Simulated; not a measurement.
`[F][In]([Cl])[N]([SiH3])[SiH3]` + `O=C/C=C\O` → `[F][In-]1([Cl])[O]C=CC=[O+]1` + `[SiH3]N[SiH3]` at 700 K and 1 bar (ligand exchange at the In–N bond).

Isolated molecules relaxed with PBE0-D4/def2-TZVP; ΔE leaves out vibrations. CCSD(T)/CBS adds triple-zeta CCSD(T) − MP2 to the extrapolated MP2 energy (def2 sets, frozen cores). This one scheme is used for every species. def2 core potentials past Kr. For In outer-core shells are correlated without core-valence functions, which leaves a few kJ/mol of doubt a bond. Each species was taken in one conformer, which may not be the lowest.

| species | CCSD(T)/CBS energy (Eh) | H − E (kJ/mol) | S (J/(mol·K)) |
| --- | --- | --- | --- |
| `[F][In]([Cl])[N]([SiH3])[SiH3]` | -1385.98629 | 263.6 | 624.8 |
| `O=C/C=C\O` | -266.88308 | 235.0 | 375.8 |
| `[F][In-]1([Cl])[O]C=CC=[O+]1` | -1015.80509 | 254.2 | 558.1 |
| `[SiH3]N[SiH3]` | -637.10515 | 245.6 | 444.2 |

H − E and S are ideal-gas, rigid-rotor, harmonic terms from PBE0-D4/def2-TZVP, for one conformer and one mirror image of each species. 1 Eh = 2625.50 kJ/mol, R = 8.31446 J/(mol·K).

Problem. By hand: ΔE, ΔH, ΔS and ΔG.

Solution. ΔE = (-1015.80509) + (-637.10515) − (-1385.98629) − (-266.88308) = -0.04087 Eh = -107.3 kJ/mol. Δ(H − E) = 254.2 + 245.6 − 263.6 − 235.0 = 1.2, so ΔH = -106.1 kJ/mol. ΔS = 558.1 + 444.2 − 624.8 − 375.8 = 1.7 J/(mol·K). ΔG = -106.1 − 700 × (1.7)/1000 = -107.3 kJ/mol.

Problem. By hand: the equilibrium constant, and the temperature at which ΔG would vanish if ΔH and ΔS stayed fixed.

Solution. log₁₀ K = −ΔG/(RT ln 10) = 8.0. ΔH and −TΔS have one sign here, so there is no such temperature.

The number of gas molecules stays the same, so ΔS is small and ΔH decides. A doubt of 5 kJ/mol in ΔE shifts log₁₀ K by 0.4 here. Other conformers and mirror images would add mixing entropy, several J/(mol·K) or more a flexible species. Modes under 60 cm⁻¹, often nearly free rotors, make the harmonic entropy too high. These are equilibria of isolated gas molecules and say nothing of rates. Largest T1 diagnostic: 0.018 (customary marks: 0.02 for closed shells, 0.045 for open ones).

ΔS is within the doubt of such terms, so its sign, and with it that verdict, could turn.

Wall-clock times of runs on species here (9 to 12 atoms): PBE0-D4/def2-TZVP relaxation (4 runs), 21 to 63 s each on 2 threads, plus one NVIDIA H100 GPU for 2 of the runs; PBE0-D4/def2-TZVP vibrational analysis (4 runs), 84 s to 2.8 min each on 2 threads, plus one NVIDIA H100 GPU for 2 of the runs. The processor was AMD EPYC 7R13 (where recorded). Some hosts and some GPUs were shared, and the program was a development build.
